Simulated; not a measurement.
Consider the cleavage of the B–Si bond: `B[SiH](F)CC` + `C[SiH2]N[SiH3]` → `BN([SiH3])[SiH2]C` + `CC[SiH2]F`.

Computed with an electronic-structure code on PBE0-D4/def2-TZVP structures; ΔE is electronic, products minus reactants. CCSD(T)/CBS is the MP2 limit (def2-TZVPP, def2-QZVPP) plus CCSD(T) − MP2 in def2-TZVPP, frozen cores. This one scheme is used for every species. Each species was taken in one conformer, which may not be the lowest.

| species | MP2/def2-TZVPP energy (Eh) |
| --- | --- |
| `B[SiH](F)CC` | -494.40580 |
| `C[SiH2]N[SiH3]` | -676.19519 |
| `BN([SiH3])[SiH2]C` | -701.59053 |
| `CC[SiH2]F` | -469.07397 |

Question: Work out ΔE.

Answer: ΔE = (-701.59053) + (-469.07397) − (-494.40580) − (-676.19519) = -0.06351 Eh = -39.9 kcal/mol. CCSD(T)/CBS gives -37.5 kcal/mol.

Largest T1 diagnostic among the species: 0.012.

In def2-TZVPP, CCSD(T) changes the Hartree–Fock value by −2.0 kcal/mol (the triples alone add −0.7 kcal/mol) and MP2 changes it by −3.9 kcal/mol. The D4 term adds −1.3 kcal/mol with B3LYP and −0.7 kcal/mol with PBE0; it sums over pairs of atoms, weighted by their polarisabilities, and B3LYP, whose exchange is more repulsive, gets the larger term.

B3LYP here is the variant with VWN-RPA as its local correlation; programs differ in this.

Wall times of runs on species here: PBE0-D4/def2-TZVP vibrational analysis (3 runs), 90 s to 1.8 min each. They ran on 2 to 4 threads of AMD EPYC 7R13 or Intel Xeon Platinum 8488C, plus one NVIDIA H100 GPU for 2 of the runs. Shared hosts and GPUs; development build.
